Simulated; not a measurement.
The numbers below are computed, except where a source is named.
Question: Level of theory: non-relativistic Kohn-Sham, exchange-only LDA, spin-unpolarised, spherical densities, point nucleus (a radial shooting solver on a logarithmic mesh with Libxc functionals). Response by self-consistent Sternheimer equations with the Hartree and adiabatic exchange-only LDA kernel. For heavy and open-shell atoms this level of theory can miss by tens of per cent. Estimate the static dipole polarisabilities of Rn4+ ([Hg] 6p2) and At3+ ([Hg] 6p2) and the C6 coefficients of the three pairs.

Answer: alpha = 10.34 and 13.80 bohr^3; C6 = 63.78 (Rn4+-Rn4+), 78.21 (Rn4+-At3+), 96.42 (At3+-At3+) hartree bohr^6.

Run times: two timed runs behind this took 0.7 s of wall time each, on one thread (processor not recorded).
